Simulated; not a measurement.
Ionisation ladder of plutonium, from Pu LXXXIX to Pu XCIV. Each ion is in the ground configuration listed by NIST, and IE = E(next ion) - E(this ion), with E = 0 for the bare nucleus. Method: Dirac Kohn-Sham, PBE, spin-unpolarised, spherical densities, point nucleus; open shells are shared between the two j in proportion to 2j + 1; computed with a radial shooting solver on a logarithmic mesh with Libxc functionals.

\begin{tabular}{lrrrrrrrrr}
species & configuration & E (hartree) & IE, Delta-SCF (eV) & -e(HOMO) (eV) & HOMO & <r> HOMO (bohr) & IE, NIST (eV) & kind & error (eV) \\ \hline
Pu LXXXIX & [He] 2s2 2p2 & -14911.7728 & 29926 & 28153 & 2p3/2 & 0.0524 & 32800 & theory & -2873.6 \\
Pu XC & [He] 2s2 2p1 & -13811.9981 & 30401 & 28611 & 2p3/2 & 0.0522 & 33400 & theory & -2999.4 \\
Pu XCI & [He] 2s2 & -12694.7977 & 34332 & 34119 & 2s1/2 & 0.0527 & 34100 & theory & +232.2 \\
Pu XCII & [He] 2s1 & -11433.1125 & 34750 & 34544 & 2s1/2 & 0.0525 & 34626 & theory & +123.8 \\
Pu XCIII & [He] & -10156.0871 & 137348 & 136455 & 1s1/2 & 0.0131 & 136305 & theory & +1042.9 \\
Pu XCIV & 1s1 & -5108.6397 & 139013 & 138226 & 1s1/2 & 0.0131 & 138640 & theory & +373.0 \\
\end{tabular}

Reference values: NIST Atomic Spectra Database (exp. = measured, semi-emp. = semi-empirical, theory = theoretical value adopted there). Errors are taken from the NIST values before rounding. The ionisation energy per charge of the ion left behind rises most, in proportion, at Pu XCIII ([He]), from 377.71 to 1476.9 eV. Spin polarisation and multiplet splitting are left out, so open shells lie too high by an amount that depends on their filling. Sharing an open shell by 2j + 1 raises it above the true ground level by a part of the spin-orbit splitting, which enters the differences from NIST. Nuclear size, the Breit interaction and QED, all absent here, shift the 1s and 2s values of heavy ions.

Beside tabulated values, note that spin-unpolarised runs miss the spin-polarisation part of the exchange energy of open shells.

Time and hardware: 6 timed runs behind this took 0.03 to 0.05 s of wall time each (median 0.03 s), on one thread (processor not recorded).
